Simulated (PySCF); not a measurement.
A GIAO shielding run with PySCF 2.14.0 with density-fitted response routines (density fitting, non-relativistic, gas phase) on `CCCC[N+](=O)[O-]`, C₄H₉NO₂:

```
$ OMP_NUM_THREADS=1 python probes_run.py task.json out

{"job": {"kind": "nmr", "xc": "B97-D", "basis": "pcSseg-1", "pop": false}, "charge": 0, "multiplicity": 1}
C     -1.693202     0.509196     0.649225
C     -0.895562    -0.767712     0.430769
C      0.045140    -0.734275    -0.770487
C      1.056816     0.397950    -0.747387
N      1.877377     0.335303     0.501570
O      1.820907     1.276812     1.258351
O      2.529354    -0.668517     0.672389
H     -2.255007     0.794404    -0.255494
H     -1.042184     1.352773     0.926295
H     -2.420451     0.383728     1.464952
H     -0.310851    -0.999297     1.338379
H     -1.581030    -1.620876     0.299278
H      0.592975    -1.686385    -0.842778
H     -0.532946    -0.626458    -1.704221
H      0.596163     1.392137    -0.757471
H      1.770254     0.310498    -1.578714
```

Hardware: 1 thread of an x86-64 server CPU, shared host.

Question: How large is the calculation?

Answer: 56 electrons, 164 basis functions and 844 auxiliary functions.

Question: How long does it take?

Answer: 47 s of wall time, with 16 SCF cycles. Times on a shared host scatter by some tens of per cent.

Question: And these other runs on the same molecule and hardware: GIAO shielding at B97-2/pcSseg-1; GIAO shielding at BLYP/pcSseg-1; GIAO shielding at HF/pcSseg-1; GIAO shielding at OPBE/pcSseg-1; GIAO shielding at wB97X-D/pcSseg-1?

Answer: B97-2/pcSseg-1: 164 functions, 29 s; BLYP/pcSseg-1: 164 functions, 50 s; HF/pcSseg-1: 164 functions, 18 s; OPBE/pcSseg-1: 164 functions, 49 s; wB97X-D/pcSseg-1: 164 functions, 35 s.
